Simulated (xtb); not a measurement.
xtb input (GFN2-xTB):

```bash
xtb mol.xyz --gfn 2 --ohess tight --chrg -1 --uhf 0
```
mol.xyz:
```
5

Si    -1.48708850     0.20960660    -0.03923986
Si     0.72368785     0.30127861     0.02673286
H     -2.27713885    -1.04370434     0.06218579
H      1.56424110    -0.87751839     0.04050678
H      1.48710994     1.47665369    -0.07009912
```

From its output:

```
[ERROR] Program stopped due to fatal error
-3- Single point calculation terminated
-2- xtb_calculator_singlepoint: Electronic structure method terminated
-1- scf: Self consistent charge iterator did not converge
########################################################################
```

The run did not converge; its last values are not results.
